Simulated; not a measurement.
The neptunium ion Np+, configuration [Rn] 5f5 7s1 (not the ground configuration). All-electron calculation, Dirac Kohn-Sham, XLYP, spin-unpolarised, spherical densities, finite nucleus; open shells fill j = l - 1/2 first; Fermi nuclear charge, rms radius 5.7436 fm. Program: a radial shooting solver on a logarithmic mesh with Libxc functionals.

Normalised radial functions P(r) = r R(r) (large component), r in bohr:

| r | 6d5/2 |
|---|---|
| 0.00102 | 0.0000 |
| 0.001197 | 0.0000 |
| 0.001404 | 0.0000 |
| 0.001635 | 0.0000 |
| 0.001918 | 0.0000 |
| 0.002251 | 0.0000 |
| 0.002642 | 0.0001 |
| 0.0031 | 0.0001 |
| 0.003638 | 0.0001 |
| 0.004269 | 0.0002 |
| 0.00501 | 0.0004 |
| 0.00588 | 0.0006 |
| 0.0069 | 0.0009 |
| 0.008097 | 0.0013 |
| 0.009502 | 0.0020 |
| 0.01106 | 0.0030 |
| 0.01298 | 0.0045 |
| 0.01523 | 0.0067 |
| 0.01788 | 0.0099 |
| 0.02098 | 0.0143 |
| 0.02462 | 0.0205 |
| 0.02889 | 0.0288 |
| 0.0339 | 0.0395 |
| 0.03978 | 0.0528 |
| 0.04669 | 0.0682 |
| 0.05479 | 0.0848 |
| 0.0643 | 0.1004 |
| 0.07545 | 0.1118 |
| 0.08784 | 0.1146 |
| 0.1031 | 0.1045 |
| 0.121 | 0.0773 |
| 0.142 | 0.0319 |
| 0.1666 | -0.0276 |
| 0.1955 | -0.0906 |
| 0.2294 | -0.1410 |
| 0.2692 | -0.1611 |
| 0.3159 | -0.1374 |
| 0.3707 | -0.0677 |
| 0.4351 | 0.0352 |
| 0.5105 | 0.1447 |
| 0.5991 | 0.2274 |
| 0.6975 | 0.2539 |
| 0.8185 | 0.2121 |
| 0.9605 | 0.1029 |
| 1.127 | -0.0522 |
| 1.323 | -0.2233 |
| 1.552 | -0.3805 |
| 1.822 | -0.5017 |
| 2.138 | -0.5748 |
| 2.509 | -0.5978 |
| 2.944 | -0.5757 |
| 3.455 | -0.5169 |
| 4.054 | -0.4322 |
| 4.72 | -0.3396 |
| 5.539 | -0.2423 |
| 6.5 | -0.1569 |
| 7.627 | -0.0902 |
| 8.951 | -0.0442 |
| 10.5 | -0.0183 |
| 12.33 | -0.0063 |

6d5/2 (empty): eigenvalue -6.592 eV, 3 radial nodes at r = 0.155, 0.413, 1.07 bohr, <r> = 3.23 bohr, 90 % of the charge inside 5.03 bohr.

The run behind this needed 0.24 s on one thread (processor not recorded).
